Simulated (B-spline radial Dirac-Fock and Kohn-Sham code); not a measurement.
**Ionisation of each subshell: Fm²⁴⁺**

System: Fm²⁴⁺, [Xe] 4f14 5d8; nuclear rms radius 5.8852 fm (A = 257).

Input file task.json (cfg lists n, l and occupation; rrms is the nuclear radius in fm):

```json
{"items": [{
  "Z": 100,
  "q": 24,
  "cfg": [[1, 0, 2], [2, 0, 2], [2, 1, 6], [3, 0, 2], [3, 1, 6], [3, 2, 10], [4, 0, 2], [4, 1, 6], [4, 2, 10], [4, 3, 14], [5, 0, 2], [5, 1, 6], [5, 2, 8]],
  "A": 257,
  "rrms": 5.8852,
  "do": ["binding"]
}]}
```

Run with: `python xray_run.py task.json out`

The computed values come from a radial B-spline solver: ΔSCF Dirac-Fock with Breit, self-energy and vacuum polarisation, finite nucleus, configuration average. Electron correlation is not included. Energies are counted from the vacuum level. Subshells whose hole state is unreliable or did not converge are left out.

All terms are in eV, carry their sign (relaxation lowers the binding energy) and add up to the binding energy; ⟨r⟩ is the mean radius of the orbital in the initial state.

| subshell | −ε (Koopmans) | relaxation | Breit | QED | binding energy | ⟨r⟩ (bohr) |
| --- | --- | --- | --- | --- | --- | --- |
| K | 143634.7 | -101.41 | -645.38 | -346.18 | 142541.7 | 0.012 |
| L1 | 28407.8 | -55.93 | -84.10 | -60.63 | 28207.2 | 0.049 |
| L2 | 27472.9 | -62.48 | -139.37 | -7.47 | 27263.6 | 0.040 |
| L3 | 21621.3 | -54.46 | -69.08 | -8.51 | 21489.2 | 0.051 |
| M1 | 7894.9 | -27.57 | -17.44 | -14.20 | 7835.6 | 0.129 |
| M2 | 7466.9 | -29.38 | -29.10 | -2.19 | 7406.2 | 0.121 |
| M3 | 6076.1 | -25.14 | -13.57 | -2.38 | 6035.0 | 0.141 |
| N1 | 2582.7 | -9.08 | -4.40 | -3.92 | 2565.3 | 0.278 |
| N2 | 2383.3 | -9.35 | -7.37 | -0.52 | ? | 0.275 |
| N3 | 1998.7 | -7.42 | -3.02 | -0.60 | 1987.7 | 0.312 |
| N6 | 1204.0 | -8.45 | -0.42 | 0.27 | 1195.4 | 0.298 |
| N7 | 1185.0 | -8.16 | 0.06 | 0.20 | 1177.1 | 0.303 |
| O1 | 1032.1 | -1.56 | -1.26 | -1.12 | 1028.1 | 0.555 |
| O2 | 944.1 | -1.53 | -2.01 | -0.13 | 940.4 | 0.567 |
| O3 | 835.2 | -1.13 | -0.80 | -0.16 | 833.1 | 0.630 |
| O4,5 | 690.3 | -0.96 | -0.41 | 0.05 | 689.0 | 0.681 |

Question: Which binding energy belongs in the row of N2?

Answer: 2366.1 eV, the sum of the terms in that row (to rounding).

For the deepest level, K (1s), the Breit terms make up -0.453 % of the binding energy, QED -0.243 % and orbital relaxation -0.071 %.

Spin-orbit splittings: 2p 5774.3 eV, 3p 1371.3 eV, 4p 378.4 eV, 4f 18.30 eV, 5p 107.3 eV.

Going to the tabulated ground configuration of the next ion removes an electron from O4,5 (5d), computed at 689.0 eV. NIST lists 680 ± 4 eV as the ionisation energy of this species (theoretical), -9.02 eV from the computed value. Where a p, d or f shell is open in either ion the computed value averages over both j values and all terms, while the table refers to the lowest levels; that difference holds spin-orbit splitting (largest in heavy or highly charged ions), term energies where several electrons share open shells, and correlation, and it can reach 10 % or more.
